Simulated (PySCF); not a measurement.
PySCF was given this input:
```python
from pyscf import gto, scf, dft

mol = gto.Mole()
mol.atom = '''
    Si    1.367721   -0.024714   -0.023930
    Si   -1.053010    0.019027    0.018424
    H    -1.448226    1.410637   -0.236249
    H    -1.453802   -0.439042    1.355275
    H    -1.503929   -0.891982   -1.041937
'''
mol.basis = 'def2-svp'
mol.charge = 1
mol.spin = 4
mol.verbose = 3
mol.build()

mf = dft.UKS(mol)
mf.xc = 'm062x'
mf.kernel()
```

Give the number of basis functions at the level M062X/def2-SVP run with PySCF.

51

Estimate the nuclear repulsion energy that M062X/def2-SVP returns for this input.

65.6300 Eh

Estimate the total energy that M062X/def2-SVP returns for this input.

-579.9446 Eh

Estimate the <S^2> that M062X/def2-SVP returns for this input.

6.014

These values belong to the state on which the SCF converged, which isn't shown to be the lowest.
